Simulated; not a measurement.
Trial structure: [Si(O)H]+, start shape: bent 120.

```xyz
3

Si    -0.0523     0.0000    -0.5257
O      1.3920     0.0000     0.3081
H     -1.3398     0.0000     0.2176
```
Charge +1, spin multiplicity 1.

Problem. Does this structure survive relaxation with frozen-core CCSD(T)/def2-TZVP, restricted, and what comes out?

Solution. After 7 energy evaluations the energy has fallen by 100.1 kJ/mol and the intended bonds are there, in a shape that is linear. The end point (C∞v): minimum.

Final distances Si1–O2 1.501 Å, Si1–H3 1.482 Å; angles at Si1 180°.

The T1 diagnostic is 0.032, a warning sign for a single-reference method. Bonds are judged by distance (1.2 times the sum of covalent radii, 1.32 for bridging hydrogen, 1.5 where pieces are held stiffly; atoms across a flat four-ring of two O, N, S or halogen bridges, and doubly bridged s-block atoms, are not joined).
